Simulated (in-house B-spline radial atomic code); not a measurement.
## RPA and G0W0 on wB97X: the radon ion Rn⁷⁺

Configuration [Xe] 4f14 5d10 6s1, highest spin, mean-field start wB97X. Computed with a B-spline radial code for spherical atoms: all electrons, scalar-relativistic (spin-free one-electron X2C), finite nucleus, each spin shell either full or empty, empty states to l = 9 with an (l + 1/2)⁻⁴ tail; G0W0 by contour deformation at full frequency.

Without the two-electron picture change, the correlation of inner shells comes somewhat too large for so heavy an element.

Command:
```bash
python run_gw.py task.json out
```
Settings (radii: box in bohr, nucleus in fm):
```
Z                        86
electrons                79
configuration            [Xe] 4f14 5d10 6s1
hamiltonian              x2c
method                   wb97x
lmax                     9
rms_radius               5.6915
spin_polarised           True
box_radius               8.41
intervals                65
ion_configuration        [Xe] 4f14 5d10
```

Cost of the run: 24 s on 1 thread of Arm Neoverse N1, with other jobs on the host.

Energies (hartree):

```tsv
term	value
mean-field total	-23552.91018
Hartree-Fock functional on these orbitals	-23545.22739
direct second order	-7.9544
second-order exchange	1.9746
SOSEX correction	1.8813
```

Q: What is the RPA correlation energy, and what remains with SOSEX?

A: RPA gives -7.1343 hartree (-2.46 eV per electron); RPA + SOSEX gives -5.253, and the second-order doubles -5.9798 hartree (no singles). SOSEX takes back 26 % of the RPA value.

Quasi-particle levels (eV):

```
  level  occupied  mean field  Σx - vxc     Σc  QP weight     G0W0
  6s up       yes     -102.14     -0.44      ?          ?        ?
5d down       yes     -135.83     -4.94  -0.45      0.971  -141.22
  5d up       yes     -136.16     -5.22  -0.29      0.957  -141.67
6s down        no      -92.22      4.52  -3.05      0.977   -90.75
```

G0W0 = mean field + (Σx - vxc) + Σc, with Σc (partial-wave tail included) taken at the quasi-particle energy. Only the outer levels were computed. Levels of low weight are left out.

Q: Where does G0W0 put 6s up?

A: At -104.98 eV, with Σc = -2.39 eV and a quasi-particle weight of 0.980. The tabulated removal energy is 102 ± 2.1 eV (NIST, tabulated theory); the calculation leaves out spin-orbit coupling, Breit and QED terms, and what these don't explain is the method's own error.

Q: What does it cost to remove one electron (to [Xe] 4f14 5d10) by differences of total energies, each species on its own start (correlation terms add to the Hartree-Fock functional)?

A: wB97X 104.01 eV, Hartree-Fock functional 102.29 eV, + RPA 104.73 eV, + RPA + SOSEX 104.12 eV, + second order 105.15 eV. Tabulated: 102 ± 2.1 eV (NIST, tabulated theory); the calculation leaves out spin-orbit coupling, Breit and QED terms, and what these don't explain is the method's own error.
